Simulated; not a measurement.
Reactions of AlH7OSiSn, SMILES `[AlH2][O][SnH2][SiH3]`.

Calculated with an electronic-structure code (gas phase, PBE0-D4/def2-TZVP geometries, no zero-point term in ΔE). CCSD(T)/CBS is the MP2 limit (def2-TZVPP, def2-QZVPP) plus CCSD(T) − MP2 in def2-TZVPP, frozen cores. This one scheme is used for every species. Functionals use def2-TZVPP. Elements past krypton have def2 core potentials. For Sn outer-core shells are correlated without core-valence functions, which leaves a few kJ/mol of doubt a bond. One conformer a species, not always the lowest. Close contacts that the SMILES don't draw, and that count in the energies: S···Al 2.54 Å in `[AlH2][O]CS`.

```csv
reaction,CCSD(T)/CBS(def2) (kcal/mol)
`[AlH2][O][SnH2][SiH3]` + SiH₄ → `[SiH3][SnH2][SiH3]` + `[OH][AlH2]`,?
`[AlH2][O][SnH2][SiH3]` + `C[SiH](F)CCl` → `[SiH3][SnH2][CH2]Cl` + `C[SiH](F)[O][AlH2]`,-20.6
`[AlH2][O][SnH2][SiH3]` + `CCN[SiH3]` → `[SiH3][NH][SnH2][SiH3]` + `CC[O][AlH2]`,9.4
`[AlH2][O][SnH2][SiH3]` + `COC(N)O` → `NC(O)O[SiH3]` + `[CH3][SnH2][O][AlH2]`,-32.5
`[AlH2][O][SnH2][SiH3]` + `[AlH2][SH]` → `[SiH3][SnH2][SH]` + `[AlH2][O][AlH2]`,-17.1
`[AlH2][O][SnH2][SiH3]` + `CF` → `F[CH2][SnH2][SiH3]` + `[OH][AlH2]`,?
`[AlH2][O][SnH2][SiH3]` + `COB(S)O[SiH3]` → `[SiH3]OB(S)O[SiH3]` + `[CH3][SnH2][O][AlH2]`,-33.8
`[AlH2][O][SnH2][SiH3]` + `B[SiH2]O` → `[BH2][SnH2][SiH3]` + `O[SiH2][O][AlH2]`,-29.6
`[AlH2][O][SnH2][SiH3]` + `[SiH3]CS` → `[SiH3][SnH2][SiH3]` + `[AlH2][O]CS`,?
`[AlH2][O][SnH2][SiH3]` + `CC` → `C[CH2][SnH2][SiH3]` + `[OH][AlH2]`,13.0
```

Problem. Fill in the missing values. (An estimate is asked.)

Solution. Computed: `[AlH2][O][SnH2][SiH3]` + SiH₄ → `[SiH3][SnH2][SiH3]` + `[OH][AlH2]`: +0.1 kcal/mol; `[AlH2][O][SnH2][SiH3]` + `CF` → `F[CH2][SnH2][SiH3]` + `[OH][AlH2]`: +16.1 kcal/mol; `[AlH2][O][SnH2][SiH3]` + `[SiH3]CS` → `[SiH3][SnH2][SiH3]` + `[AlH2][O]CS`: +15.0 kcal/mol.

Largest T1 diagnostic: 0.014, for `[AlH2][O][SnH2][SiH3]`.

Wall-clock times of runs on species here (5 to 14 atoms): PBE0-D4/def2-TZVPP single point (27 runs), 0.45 to 10 s each on 2 to 4 threads, plus one NVIDIA H100 GPU for 3 of the runs; PBE0-D4/def2-TZVP vibrational analysis (16 runs), 7.5 s to 5.4 min each on 2 to 4 threads. They ran on various AMD EPYC, Arm Neoverse and Intel Xeon processors (where recorded). Some hosts and some GPUs were shared, so the times are rough. The program was a development build.
